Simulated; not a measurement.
**Which is lower?**

The two ends of one reaction step of C$_{2}$H$_{4}$BrF, closed shell (PBE0-D4/def2-TZVP).

A:

Br1  (0.478, -2.972, -0.205)
C2  (-0.494, 0.616, -0.511)
H3  (-0.020, 0.718, -1.479)
H4  (-1.537, 0.339, -0.460)
C5  (0.164, 0.858, 0.608)
F6  (1.445, 1.218, 0.615)
H7  (-0.247, 0.787, 1.609)
H8  (0.211, -1.563, -0.178)
(Å)

B:

```
atom    x (Å)    y (Å)    z (Å)
 Br1   0.2585  -1.8038  -1.2784
  C2  -0.4286  -0.1334  -0.5709
  H3  -0.3249   0.6051  -1.3637
  H4  -1.4837  -0.2967  -0.3558
  C5   0.2926   0.2982   0.6714
  F6   1.5942   0.6416   0.3902
  H7  -0.2084   1.1831   1.0825
  H8   0.3004  -0.4941   1.4245
```

Basis: def2-TZVPP; cores frozen in the correlated methods. Filled d shells of the heavier atoms are correlated. The def2 sets are not built for correlating such inner shells, so the correlated values are less sure here. B3LYP uses VWN-RPA correlation.

(1) Which structure is lower at CCSD(T), and by how much? (To be estimated.)

T1 diagnostic: at most 0.010.

## Answers

(1) The calculation gives: B, by 17.28 kcal/mol (electronic energy, against the other). By their contacts, A is a complex of C₂H₃F (C=CF) + HBr and B is C₂H₄BrF (FCCBr).

All methods give the same order:

| method | E(B) − E(A) (kcal/mol) |
| --- | --- |
| SPW92 | -20.09 |
| PBE-D4 | -16.43 |
| BLYP-D4 | -12.72 |
| r2SCAN-D4 | -17.34 |
| B97M-V | -16.22 |
| PBE0-D4 | -19.29 |
| B3LYP-D4 | -15.33 |
| r2SCAN0-D4 | -19.48 |
| BHLYP-D4 | -18.33 |
| CAM-B3LYP-D4 | -16.91 |
| wB97X-V | -19.92 |
| wB97M-V | -17.69 |
| B2PLYP | -16.21 |
| PBE-QIDH | -20.95 |
| RPA on PBE | -17.83 |
| HF | -16.67 |
| MP2 | -19.02 |
| CCSD | -17.77 |
| CCSD(T) | -17.28 |

For scale, one of the runs: CCSD(T)/def2-TZVPP, 197 basis functions, launched by `dft run in.yaml --threads 4 --pin off --events-out ev --progress --plain --max-ram 9574MiB`. Time: 79 s of wall clock on 4 CPU threads of an Arm Neoverse V1; the host was shared. Peak host memory: 2.5 GiB.
